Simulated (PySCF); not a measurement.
AgCl (SMILES [Cl][Ag]), singlet, geometry from GFN2-xTB (such geometries of metal compounds can be far from the true shape) (core potentials on Ag).

The PySCF input:
```python
from pyscf import gto, scf, dft, tdscf

mol = gto.M(
    atom='''
Ag   -0.00000000   -0.00000000   -0.58725001
Cl    0.00000000    0.00000000    1.62357355
''',
    basis='def2-svp',
    ecp={'Ag': 'def2-svp'},
    verbose=3,
)

mf = dft.RKS(mol)
mf.xc = 'm062x'
mf.kernel()
td = mf.TDA()
td.nstates = 5
td.kernel()
td.analyze(verbose=3)
```

**Question.** Predict the dipole moment from M062X/def2-SVP, TDA (PySCF).

**Answer.** 5.49 D

**Question.** Predict the lowest excitation energy found from M062X/def2-SVP, TDA.

**Answer.** 3.57 eV

**Question.** Predict the excitation energies found from M062X/def2-SVP, TDA.

**Answer.** 3.57, 3.57, 4.05, 5.60, 5.60 eV

**Question.** Predict the nuclear repulsion energy from M062X/def2-SVP, TDA.

**Answer.** 77.3125 Eh

**Question.** Predict the number of basis functions from M062X/def2-SVP, TDA.

**Answer.** 49
